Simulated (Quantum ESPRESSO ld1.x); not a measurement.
All-electron atom: Po LXXX in 1s1 2s2 2p2 (not the ground configuration).

All-electron calculation, scalar-relativistic Kohn-Sham, LDA (Slater exchange, VWN5 correlation), spin-polarised, spherical densities, point nucleus; open shells are filled with parallel spins first. Program: ld1.x of Quantum ESPRESSO 7.5.

Energy parts (eV):
| part | energy |
|---|---|
| total | -208377.9 |
| kinetic | 250928.0 |
| electron-nucleus | -463902.9 |
| Hartree | 6450.6 |
| exchange-correlation | -1853.6 |

Orbitals (lengths in bohr, moments of r in powers of bohr; <r^-3> diverges for s and p1/2):
orbital,occ.,eigenvalue (eV),<r^-3>,<1/r>
1s up,1,-104327,-,106.0
1s down,0,-103690,-,105.8
2s up,1,-25746.5,-,25.92
2s down,1,-25601.1,-,25.82
2p up,2,-23433.3,36790,22.59
2p down,0,-23276.5,36180,22.46

The highest occupied level is 2p up at -23433 eV. The configuration is held as typed, so some empty levels lie below it. The density falls to 0.001 e/bohr^3 at r = 0.26 bohr. Spin moment in Bohr magnetons: 3.

The run behind this took 1.3 s on one thread (processor not recorded).
